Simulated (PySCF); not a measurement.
Molecule: `C#CCCCC#N`, C6H7N.

Cartesian coordinates in Å; atom numbers follow the order of the lines, from 1:
```xyz
14

C    -2.6189    0.6574    0.5305
C    -1.6774   -0.0965    0.6412
C    -0.5226   -0.9795    0.7486
C     0.5042   -0.7637   -0.3664
C     1.1002    0.6455   -0.3767
C     1.8482    0.9480    0.8380
N     2.4285    1.1595    1.8167
H    -3.4611    1.3191    0.4477
H    -0.8634   -2.0277    0.7325
H    -0.0422   -0.8274    1.7312
H     1.3103   -1.5056   -0.2576
H     0.0296   -0.9407   -1.3437
H     1.7742    0.7730   -1.2383
H     0.2970    1.3939   -0.4813
```

Spin–spin couplings on one PBE0-D3(BJ)/def2-SVP geometry, PySCF 2.14.0 with density-fitted response routines, gas phase, non-relativistic, equivalent pairs averaged (spin–dipole term only in couplings to heteroatoms); isotopes ¹³C, ¹H; basis pcJ-1.

How do the couplings (Hz) change with the functional? Times are CPU seconds on shared hosts with different chips, so compare them loosely.

Results:


```
functional  functions  ¹J(C1,H8)  ¹J(C1,C2)  ¹J(C5,H13)  ¹J(C4,H11)  ¹J(C3,H9)  ¹J(C2,C3)  ¹J(C5,C6)  core-s
       LDA        259      217.4      173.1       106.4       105.6      104.3       53.7       45.5      28
       PBE        259      252.0      184.5       128.3       126.5      126.1       65.5       55.3      39
       KT2        259      277.7      168.2       136.0       133.3      133.7       53.9       42.0      41
     B3LYP        259      272.9      196.3       140.7       138.2      138.2       74.2       65.0      56
      PBE0        259      258.5      190.5       133.2       130.9      131.0       71.8       62.3      46
     B97-2        259      248.3      190.6       126.2       124.5      124.0       70.9       61.5      45
 BHandHLYP        259      290.2      211.4       152.2       148.7      149.8       85.7       76.6      41
 CAM-B3LYP        259      268.4      194.8       138.4       135.6      135.9       73.4       65.2      52
``` Left out for a near triplet instability: HF/pcJ-1.
